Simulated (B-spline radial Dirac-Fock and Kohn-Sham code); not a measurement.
X-ray lines that fill the 3d5/2 vacancy in U

System: atomic uranium, [Rn] 5f3 6d1 7s2.

The computed values come from an atomic code on a B-spline grid: independent-particle radiative and Coulomb Auger rates from relativistic LDA hole-state orbitals, with Dirac-Fock energies.

```csv
line,multipole,energy (eV),rate (s⁻¹),share (%)
Mζ1 (M5-N3),E1,2502.6,6.90e+12,2.73
Mα2 (M5-N6),E1,3162.9,1.16e+13,4.60
Mα1 (M5-N7),E1,3173.6,2.28e+14,90.1
M5-O3,E1,3347.0,1.60e+12,0.632
M5-P3,E1,3535.0,2.65e+11,0.105
M5-O6,E1,3553.5,2.17e+11,0.0858
M5-O7,E1,3554.3,4.20e+12,1.66
```

The listed lines hold 100.0 % of the radiative rate. The radiative width is 0.166 eV in the length form and 0.167 eV in the velocity form; the two differ because the transition energies are not eigenvalue differences of the potential that gave the orbitals.
